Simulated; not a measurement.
# Abstraction of F: C3H6F2 + C2HF2Si → C3H6F + C2HF3Si

Species: C3H6F2 (1,3-difluoropropane) `FCCCF`, singlet; C2HF2Si `C#C[Si](F)F`, doublet; C3H6F `[CH2]CCF`, doublet; C2HF3Si `C#C[Si](F)(F)F`, singlet. A radical takes F: the energy is the difference in strength between the C–F bond broken and the Si–F bond made.

Shapes, held fixed at every level: PBE0-D4/def2-TZVP. Flexible molecules stand in one conformer, not always the lowest. Programs: an electronic-structure code. Electronic energies: no zero-point or thermal term.

(1) Estimate ΔE of this reaction.

## Answers

(1) The highest level, CCSD(T)/CBS estimate, gives ΔE = -215.2 kJ/mol; the levels span -233.8 to -178.3. The column of differences is taken from that level and isn't an error. No measured value is set beside it here. Open shells run unrestricted. The CBS estimate extrapolates MP2 from def2-TZVPP and def2-QZVPP and adds CCSD(T) − MP2 in the triple-zeta set, cores frozen. Core time is wall time times threads, on shared x86 and Arm servers, and rough.

```
               level                    kind  ΔE (kJ/mol)  less CCSD(T)/CBS estimate core time (sum over the molecules)
      MP2/def2-TZVPP     perturbation theory       -214.7                       +0.5                                  –
       HF/def2-TZVPP            Hartree–Fock       -233.8                      -18.6                                  –
   PBE-D4/def2-TZVPP                     GGA       -178.3                      +36.9                               32 s
r2SCAN-D4/def2-TZVPP                meta-GGA       -208.9                       +6.3                               71 s
  wB97X-V/def2-TZVPP  range-separated hybrid       -201.2                      +14.0                               98 s
  CCSD(T)/def2-TZVPP   coupled cluster or CI       -212.8                       +2.4                             37 min
CCSD(T)/CBS estimate   coupled cluster or CI       -215.2                        0.0                             41 min
```

Timing: 20 of the runs behind this (inputs of 6 to 11 atoms) needed 1.8 s to 3.7 min of wall time each (median 6.8 s), on 1 to 4 threads of various Arm Neoverse and Intel Xeon processors. For example: PBE-D4/def2-TZVPP single point (4 runs), 1.8 to 2.4 s each on 4 threads; CCSD(T)/def2-TZVPP single point (4 runs), 1.7 to 3.7 min each on 4 threads. Launch command of the longest: `dft run in.yaml --threads 4 --pin off --events-out ev --progress --plain --max-ram 10444MiB`. The times give a sense of scale, and aren't a controlled comparison. The hosts were shared with other jobs. The program was a development build.
